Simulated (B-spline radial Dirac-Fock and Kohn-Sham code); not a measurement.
## 5d5/2 photoionisation of Rf⁴⁺ near threshold

System: Rf⁴⁺, configuration 1s2 2s2 2p6 3s2 3p6 3d10 4s2 4p6 4d10 4f14 5s2 5p6 5d10 5f14 6s2 6p6 (predicted ground configuration). The computed 5d5/2 threshold is 219.9 eV; without correlation, outer thresholds are uncertain by 1 to 2 eV.

These are calculated numbers from a radial atomic solver; the model is a relativistic central-field model (Hartree-Slater potential of the initial state, Latter tail, multipole expansion of the photon field, Dirac-Fock thresholds). Interchannel coupling and autoionising resonances are not included, so magnitudes near threshold are approximate.

**Question.** How do σ and β run from threshold to 400 eV kinetic energy?

**Answer.** The cross section has a minimum of 0.16 Mb near 164 eV kinetic energy, a Cooper minimum, where a dipole matrix element changes sign; it needs a radial node in the bound orbital. It is largest at the lowest energy, 0.727 Mb. β ranges from -0.73 (at 163.6 eV) to 1.46.

```
kinetic energy (eV)  σ (Mb)      β
                1.5   0.727   0.36
                2.3   0.717   0.48
                3.7   0.700   0.63
                5.7   0.675   0.81
                9.0   0.637   1.01
               14.0   0.581   1.23
               21.9   0.495   1.41
               34.2   0.398   1.46
               53.5   0.295   1.21
               83.7   0.211   0.45
              130.9   0.167  -0.51
              204.6   0.163  -0.69
              319.9   0.168  -0.20
```
